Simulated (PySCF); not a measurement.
## Ionisation energy of Db⁸⁹⁺ by level of theory

Db⁸⁹⁺ [Ne] 3s2 3p4 (3P) → Db⁹⁰⁺ [Ne] 3s2 3p3 (4S), as a difference of total energies. All numbers are calculated (PySCF 2.14, the spin-free X2C one-electron Hamiltonian (Gaussian nucleus), in an even-tempered Gaussian basis (16 s from 35 bohr⁻², ratio 2.5; 13 p from 45 bohr⁻², ratio 2.5; 4 d from 180 bohr⁻², ratio 2.7; 4 f from 260 bohr⁻², ratio 2.7)). Correlated levels: outer shells: 1s2 frozen; virtual orbitals above 40 to 60 times the deepest correlated orbital energy dropped. The calculations carry no spin-orbit coupling.

| method | ionisation energy (eV) |
| --- | --- |
| UHF | 14249.1 |
| MP2 (outer shells) | 14250.6 |
| SCS-MP2 (outer shells) | 14250.7 |
| CCSD (outer shells) | 14250.6 |
| CCSD(T) (outer shells) | 14250.6 |

Spin-orbit coupling is strong in these open shells (close to jj coupling). The scalar numbers leave it out and a first-order estimate fails, so it can dominate the gap to the real levels.

The ground level that NIST lists for one species does not belong to the high-spin term computed here, so part of any gap is the choice of state.

Breit and QED terms and the two-electron picture change are absent.

For comparison: 13700 ± 300 eV (theoretical estimate listed by NIST; NIST Atomic Spectra Database, ionization energies).
